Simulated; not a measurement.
A nudged elastic band was laid between two geometries of ClH₃O₂Si (7 atoms, charge 0, multiplicity 1).

Method: RKS PBE0-D4/6-31G.

```yaml
movable_images: 5
climbing_image: yes
spring: 5.0 eV/Å²
optimiser: quadratic models (default)
start_path: through a guess of the saddle point
force_threshold: 0.03 eV/Å
iteration_limit: 60
end_points: relaxed
```

First end point:

```xyz
7
Properties=species:S:1:pos:R:3
O 0.017 1.401 -0.677
Si 0.161 0.116 0.412
O 0.863 -1.295 -0.200
Cl -1.853 -0.404 1.081
H -0.591 1.494 -1.421
H 0.999 0.583 1.532
H 0.466 -1.964 -0.772
```

Last end point:

```xyz
7
Properties=species:S:1:pos:R:3
O 0.027 1.180 -0.586
Si -0.212 0.577 1.071
O 0.925 -0.832 0.183
Cl -2.025 -0.833 0.747
H -0.271 2.027 -0.942
H 0.960 -0.419 -0.718
H 0.657 -1.767 0.200
```

What changes between the two ends?

Bonds broken: Si2–H6. Bonds formed: O3–H6.

Give the energies along the band, and the barrier.

The run converged. The highest image is number 2 of 0 to 6, 2.62 eV above the first end and 1.93 eV above the last; the last end lies 0.68 eV above the first. Neighbouring images differ by up to 2.0 eV, so the band resolves the path poorly. A vibrational analysis at the climbing image gives one clearly imaginary mode, 1467i cm⁻¹: a first-order saddle point. The orbitals stay closed-shell, which can raise the energy where a bond breaks towards radicals; this wasn't checked here. Limits of this set-up: no polarisation functions.

```tsv
image	path coordinate (Å)	energy (eV)	Si2–H6 (Å)	O3–H6 (Å)
0	0.00	0.00	1.47	2.56
1	0.79	0.66	1.48	2.04
2	1.58	2.62	1.68	1.33
3	2.56	0.88	2.55	0.97
4	3.55	0.75	2.80	0.97
5	4.54	0.74	2.66	0.97
6	5.53	0.68	2.36	0.99
```

What is the geometry of the highest image?


```xyz
7
Properties=species:S:1:pos:R:3:forces:R:3
O -0.135 1.488 -0.805 0.01 0.00 -0.01
Si 0.009 0.434 0.521 0.00 0.00 0.01
O 0.904 -1.105 0.047 -0.02 -0.01 0.02
Cl -2.091 -0.179 0.911 0.00 0.00 0.00
H -0.915 1.648 -1.357 0.00 0.00 0.00
H 1.339 -0.418 1.105 0.00 0.00 -0.01
H 0.951 -1.935 -0.468 0.01 0.01 -0.01
```

Time of the run: 5.7 min on 1 thread of Arm Neoverse V1, with other jobs on the host, peak memory 0.11 GiB.
